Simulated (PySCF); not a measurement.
Work out the structure from these simulated measurements.

Elements present: C, H, N and O. Monoisotopic mass: 131.0371 u.

- Rotational structure: rotational constants A, B, C: 2.961, 0.985, 0.739 GHz [PBE0-D3(BJ)/def2-TZVP]
- NMR, other nuclei: isotropic shieldings of nuclei other than C and H, by class: -40 (1 N), -299 (1 O) ppm [GIAO B97-2/pcSseg-2]
- 1H NMR: chemical shifts (computed TMS as zero) by class: 8.68 (2 H), 8.01 (1 H), 7.85 (2 H) ppm [GIAO B97-2/pcSseg-2]
- Dipole: 5.15 D [B97-2/pcSseg-2]
- 13C NMR: chemical shifts (computed TMS as zero) by class: 175.7 (1 C), 143.9 (1 C), 141.2 (1 C), 138.9 (2 C), 135.6 (2 C), 118.9 (1 C) ppm [GIAO B97-2/pcSseg-2]

Electronic properties: PySCF, gas phase, density fitting. Levels stand in brackets. The structure is a single PBE0-D3(BJ)/def2-TZVP conformer in the gas phase; no vibrational or solvent corrections. Each NMR value is the plain mean over a class of atoms that symmetry, rotation or inversion makes alike.

**Question.** Which formula fits the mass and the elements?

**Answer.** C8H5NO (calculated 131.0371). No other formula that holds each of these elements comes within 0.0003 u with a fitting electron parity and a possible valence count.

**Question.** Give a SMILES that accounts for the data.

**Answer.** Numbering: `[N:1]#[C:2][C:3](=[O:4])[c:5]1[cH:6][cH:7][cH:8][cH:9][cH:10]1`. Its formula, C8H5NO, gives 7 degrees of unsaturation: 1 ring and 6 π bonds in the structure found (Kekulé form). 8 carbons fall into 6 classes; from least to most shielded: acyl cyanide carbonyl carbon [C3] (175.7 ppm), aromatic CH carbon [C8] (143.9 ppm), substituted aromatic carbon [C5] (141.2 ppm), aromatic CH carbon [C6/C10] (138.9 ppm, 2 C, up to 5.8 ppm apart in this geometry), aromatic CH carbon [C7/C9] (135.6 ppm, 2 C), nitrile carbon [C2] (118.9 ppm). Hydrogen classes from least to most shielded: 2 H on the ortho carbons, C6/C10 (8.68 ppm), 1 H on the para carbon, C8 (8.01 ppm), 2 H on the meta carbons, C7/C9 (7.85 ppm). The other shieldings belong to: -40 ppm, nitrile nitrogen [N1]; -299 ppm, ketone oxygen [O4]. The optimised geometry has point group Cs and is an asymmetric top. Structure: `N#CC(=O)C1=CC=CC=C1`. Computed isomers that give other values at the same levels: `N#Cc1ccc(C=O)cc1` (13C chemical shifts (computed TMS as zero) by class: 197.0 (1 C), 144.2 (1 C), 140.8 (2 C), 137.6 (2 C), 125.6 (1 C), 124.7 (1 C) ppm). The assignments are read from this structure; whether some other isomer fits the data as well wasn't checked.

Conformer computed: `[N:1]#[C:2][C:3](=[O:4])[c:5]1[cH:6][cH:7][cH:8][cH:9][cH:10]1`: C2–C3–C5–C6 180°.

Wall times with 15 atoms in the input: B97-2/pcSseg-2 NMR shielding (2 runs), 2.9 to 3 min each; PBE0-D3(BJ)/def2-TZVP geometry optimisation, 17 min. They ran on 2 threads of Intel Xeon at 2.5 GHz. This isn't a like-for-like benchmark. The hosts were shared with other jobs, which can slow a run.
